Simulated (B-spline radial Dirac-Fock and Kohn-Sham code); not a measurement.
X-ray scattering factor of Es⁶⁺

System: einsteinium as Es⁶⁺ in the configuration [Rn] 5f7.

The computed values come from a radial atomic solver: relativistic Hartree-Fock (Dirac-Fock) wave functions, averaged over the configuration. f₀ is the Fourier transform of the spherical electron density, S the Waller-Hartree incoherent function, and s = sin θ/λ.

```
s (Å⁻¹)      f₀       S
      0  93.000   0.000
   0.09  90.746   2.162
   0.11  89.690   3.100
   0.13  88.470   4.130
   0.17  85.625   6.341
    0.2  83.232   8.037
   0.25  78.972  10.805
   0.31  73.785  13.978
   0.39  67.307  17.968
   0.48  61.004  22.056
   0.59  54.667  26.448
   0.73  48.193  31.452
   0.91  41.604  37.255
   1.13  35.355  43.415
   1.39  29.593  49.315
   1.72  23.808  54.873
   2.13  18.616  60.282
   2.64  14.871  65.972
   3.26  12.405  71.537
   4.04   9.963  76.406
      5   7.416  80.291
   6.18   5.579  83.515
   7.65   4.554  86.184
```

f₀ starts at the number of electrons, 93, and has fallen to half at s ≈ 0.78 Å⁻¹. The sum of ⟨r²⟩ over the electrons is 39.12 bohr².
